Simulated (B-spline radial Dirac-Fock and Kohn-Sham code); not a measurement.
## How the binding energies of Rf⁸²⁺ add up

System: the Rf⁸²⁺ ion, 1s2 2s2 2p6 3s2 3p6 3d4 (predicted ground configuration); nuclear rms radius 5.9532 fm (A = 267).

Input file task.json (cfg lists n, l and occupation; rrms is the nuclear radius in fm):

```json
{"items": [{
  "Z": 104,
  "q": 82,
  "cfg": [[1, 0, 2], [2, 0, 2], [2, 1, 6], [3, 0, 2], [3, 1, 6], [3, 2, 4]],
  "A": 267,
  "rrms": 5.9532,
  "do": ["binding"]
}]}
```

Command: `python xray_run.py task.json out`

The computed values come from a B-spline atomic structure program: Dirac-Fock (average of configuration) total-energy differences with a finite nucleus, the Breit interaction including its frequency dependence, and self-energy and vacuum-polarisation corrections. Correlation energy is missing from these numbers. Energies are counted from the vacuum level.

All terms are in eV, carry their sign (relaxation lowers the binding energy) and add up to the binding energy; ⟨r⟩ is the mean radius of the orbital in the initial state.

| subshell | −ε (Koopmans) | relaxation | Gaunt | retardation | QED | binding energy | ⟨r⟩ (bohr) |
| --- | --- | --- | --- | --- | --- | --- | --- |
| K (1s) | 165250.8 | -54.61 | -822.30 | 79.54 | -400.67 | 164052.8 | 0.011 |
| L1 (2s) | 38197.8 | -15.15 | -107.95 | 8.70 | -73.33 | 38010.1 | 0.046 |
| L2 (2p1/2) | 37260.7 | -20.13 | -175.20 | 12.63 | -11.46 | 37066.5 | 0.036 |
| L3 (2p3/2) | 29980.2 | -13.79 | -100.38 | 25.22 | -11.15 | 29880.1 | 0.048 |
| M1 (3s) | 14562.2 | -2.17 | -26.85 | 2.73 | -18.63 | 14517.3 | 0.117 |
| M2 (3p1/2) | 14165.6 | -2.86 | -42.12 | 3.11 | -3.75 | 14120.0 | 0.108 |
| M3 (3p3/2) | 12259.9 | -1.83 | -24.75 | 6.91 | -3.79 | 12236.5 | 0.127 |
| M4,5 (3d) | 11558.1 | -2.48 | -14.76 | 2.64 | 0.15 | 11543.6 | 0.113 |

For the deepest level, K (1s), the Breit terms make up -0.453 % of the binding energy, QED -0.244 % and orbital relaxation -0.033 %.

Spin-orbit splittings: 2p 7186.4 eV, 3p 1883.5 eV.

Going to the tabulated ground configuration of the next ion removes an electron from M4,5 (3d), computed at 11543.6 eV. NIST lists 11750 ± 170 eV as the ionisation energy of this species (theoretical), +206.40 eV from the computed value. Where a p, d or f shell is open in either ion the computed value averages over both j values and all terms, while the table refers to the lowest levels; that difference holds spin-orbit splitting (largest in heavy or highly charged ions), term energies where several electrons share open shells, and correlation, and it can reach 10 % or more.
